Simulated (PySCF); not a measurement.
**Basis-set dependence of population analyses: `C=C[SiH2][SeH]`**

C₂H₆SeSi.
Cartesian coordinates in Å at the PBE0-D3(BJ)/def2-SVP level; atoms count from 1:
```xyz
10
C2H6SeSi angstrom
C     -1.0528   -1.1197   -0.0193
C     -0.8212    0.1957   -0.0822
Si     0.8743    0.9739    0.0334
Se     2.5344   -0.5983    0.0196
H     -2.0648   -1.5334   -0.0885
H     -0.2332   -1.8371    0.1068
H     -1.6777    0.8725   -0.2106
H      1.0644    1.9457   -1.0855
H      1.0635    1.6961    1.3272
H      2.2499   -0.9932   -1.3697
```

PBE0 throughout (PySCF), one geometry, spherical d and f functions. Isolated species at its PBE0-D3(BJ)/def2-SVP geometry (one conformer only). The calculation is non-relativistic, for selenium too. The first 7 of 9 kinds of atom are listed.

Mulliken charges (e):

| basis | functions | C1 | C2 | Si3 | Se4 | H5 | H6 | H7 |
| --- | --- | --- | --- | --- | --- | --- | --- | --- |
| STO-3G | 43 | -0.167 | -0.248 | +0.545 | -0.169 | +0.082 | +0.082 | +0.077 |
| pcSseg-0 | 68 | -0.361 | -0.742 | +0.592 | -0.290 | +0.232 | +0.227 | +0.251 |
| 6-31G | 70 | -0.307 | -0.426 | +0.466 | -0.115 | +0.171 | +0.184 | +0.186 |
| 6-31G* | 90 | -0.357 | -0.321 | +0.421 | -0.318 | +0.180 | +0.197 | +0.188 |
| cc-pVDZ | 103 | -0.024 | -0.217 | +0.279 | -0.201 | +0.053 | +0.055 | +0.042 |
| def2-SVP | 108 | -0.058 | -0.291 | +0.437 | -0.257 | +0.063 | +0.064 | +0.067 |
| aug-cc-pVDZ | 163 | +0.714 | +0.404 | -0.110 | -0.499 | -0.369 | -0.355 | -0.562 |
| def2-TZVP | 183 | -0.245 | -0.247 | +0.248 | -0.274 | +0.132 | +0.148 | +0.126 |
| cc-pVTZ | 221 | -0.230 | -0.221 | +0.260 | -0.198 | +0.129 | +0.130 | +0.113 |

IAO charges (e):

| basis | functions | C1 | C2 | Si3 | Se4 | H5 | H6 | H7 |
| --- | --- | --- | --- | --- | --- | --- | --- | --- |
| STO-3G | 43 | -0.250 | -0.394 | +0.582 | -0.099 | +0.134 | +0.128 | +0.133 |
| pcSseg-0 | 68 | -0.255 | -0.413 | +0.470 | -0.197 | +0.152 | +0.146 | +0.159 |
| 6-31G | 70 | -0.272 | -0.403 | +0.477 | -0.183 | +0.157 | +0.152 | +0.161 |
| 6-31G* | 90 | -0.255 | -0.431 | +0.620 | -0.226 | +0.150 | +0.149 | +0.154 |
| cc-pVDZ | 103 | -0.261 | -0.428 | +0.613 | -0.223 | +0.150 | +0.149 | +0.154 |
| def2-SVP | 108 | -0.251 | -0.427 | +0.626 | -0.222 | +0.146 | +0.144 | +0.151 |
| aug-cc-pVDZ | 163 | -0.273 | -0.432 | +0.618 | -0.233 | +0.155 | +0.153 | +0.158 |
| def2-TZVP | 183 | -0.270 | -0.444 | +0.654 | -0.234 | +0.154 | +0.153 | +0.158 |
| cc-pVTZ | 221 | -0.271 | -0.441 | +0.640 | -0.232 | +0.155 | +0.153 | +0.159 |

Problem. Which scheme is steadiest as the basis changes?

Solution. Largest range over the bases for any column: IAO 0.18 e, Mulliken 1.15 e. IAO charges move least and Mulliken charges most, counted in e. Without the minimal STO-3G basis the ranges are IAO 0.18, Mulliken 1.15 e.

Problem. How much do the charges still move between the two largest bases, def2-TZVP and cc-pVTZ?

Solution. At most, over all atoms: Mulliken 0.077 e, IAO 0.014 e.

Problem. What do the same runs give for the total energy, the frontier levels and the dipole moment?

Solution. 
```tsv
basis	energy (Eh)	HOMO (eV)	LUMO (eV)	μ (D)
STO-3G	-2739.4614	-4.15	3.14	1.94
pcSseg-0	-2767.1141	-7.17	-0.49	1.96
6-31G	-2769.9074	-6.97	-0.27	2.08
6-31G*	-2770.0376	-6.93	-0.30	1.79
cc-pVDZ	-2770.3323	-6.94	-0.41	1.52
def2-SVP	-2769.9186	-6.96	-0.48	1.50
aug-cc-pVDZ	-2770.3407	-7.04	-0.70	1.46
def2-TZVP	-2770.3999	-7.07	-0.66	1.48
cc-pVTZ	-2770.4445	-7.06	-0.60	1.49
```

The dipole is fixed by the density alone, so its range of 0.62 D shows that the density itself changes with the basis, not only its division among atoms.

Run times: 9 timed runs behind this (inputs of 10 atoms) took 2.9 to 29 s of wall time each (median 8.8 s), on one thread of Arm Neoverse V2. Of these: PBE0/STO-3G NMR shielding, 2.9 s; PBE0/6-31G NMR shielding, 6 s; PBE0/6-31G* NMR shielding, 7.9 s; PBE0/cc-pVDZ NMR shielding, 9.9 s; PBE0/aug-cc-pVDZ NMR shielding, 18 s; PBE0/cc-pVTZ NMR shielding, 29 s. Each time covers all that its run computed. The hosts were shared with other jobs, which can slow a run.
